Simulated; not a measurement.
A nudged elastic band was laid between two geometries of CH6BN + FH (11 atoms, charge 0, multiplicity 1).

Level of theory: RHF/def2-SVP.

| Property | Result |
| --- | --- |
| movable images | 7 |
| climbing image | yes |
| spring | 5.0 eV/Å² |
| optimiser | quadratic models (default) |
| start path | straight line |
| force threshold | 0.03 eV/Å |
| iteration limit | 60 |
| end points | relaxed |

Initial state:

```xyz
11
Properties=species:S:1:pos:R:3
B -0.138 0.347 0.204
N -0.112 0.008 1.574
H -0.951 -0.166 2.093
H 0.671 0.228 2.157
H 0.899 0.712 -0.286
C -1.452 0.231 -0.665
H -2.324 -0.129 -0.114
H -1.698 1.210 -1.091
H -1.284 -0.437 -1.515
F 0.625 -2.725 0.891
H 0.404 -1.897 1.195
```

Final state:

```xyz
11
Properties=species:S:1:pos:R:3
B -0.010 -0.633 0.066
N -0.037 -0.087 1.676
H -0.891 -0.371 2.129
H 0.044 0.915 1.737
H 1.069 -0.228 -0.344
C -1.313 -0.031 -0.662
H -2.249 -0.362 -0.194
H -1.321 1.065 -0.691
H -1.341 -0.372 -1.700
F -0.044 -2.012 0.253
H 0.735 -0.503 2.174
```

Which bonds break or form, and what moves?

Bonds broken: F10–H11. Bonds formed: B1–F10, N2–H11. CH6BN + FH becomes CH7BFN.

Give the energies along the band, and the barrier.

The forces met the threshold. The highest image is number 3 of 0 to 8, 102.5 kJ/mol above the first end and 168.3 kJ/mol above the last; the last end lies 65.9 kJ/mol below the first. The profile has 2 maxima (images 3, 6) with wells between them (image 5): this band takes more than one step, which may be the mechanism or a detour left from its start path. Neighbouring images differ by up to 1.5 eV, so the band resolves the path poorly. Another band between the same ends (7 images) ends at a top of the same energy, where a vibrational analysis finds 1 clearly imaginary mode. The orbitals stay closed-shell, which can raise the energy where a bond breaks towards radicals; this wasn't checked here.

| image | path coordinate (Å) | energy (kJ/mol) | F10–H11 (Å) | B1–F10 (Å) | N2–H11 (Å) |
| --- | --- | --- | --- | --- | --- |
| 0 | 0.00 | 0.0 | 0.91 | 3.24 | 2.01 |
| 1 | 0.59 | 2.4 | 0.91 | 2.95 | 1.99 |
| 2 | 1.19 | 24.5 | 0.92 | 2.40 | 1.76 |
| 3 | 1.78 | 102.5 | 1.12 | 1.80 | 1.28 |
| 4 | 2.49 | -46.3 | 1.92 | 1.42 | 1.01 |
| 5 | 3.21 | -61.3 | 2.34 | 1.39 | 1.01 |
| 6 | 3.92 | -59.7 | 2.32 | 1.39 | 1.01 |
| 7 | 4.64 | -63.1 | 2.39 | 1.39 | 1.01 |
| 8 | 5.35 | -65.9 | 2.56 | 1.39 | 1.01 |

What is the geometry of the highest image?


```xyz
11
Properties=species:S:1:pos:R:3
B -0.002 -0.134 0.162
N -0.105 -0.041 1.693
H -1.007 0.161 2.084
H 0.611 0.475 2.170
H 1.038 0.260 -0.286
C -1.345 -0.072 -0.672
H -2.175 -0.587 -0.180
H -1.636 0.975 -0.813
H -1.219 -0.508 -1.664
F 0.325 -1.875 0.508
H 0.156 -1.272 1.441
```

The run took 2.1 min on 1 thread of Arm Neoverse V2, with other jobs on the host, peak memory 0.16 GiB.
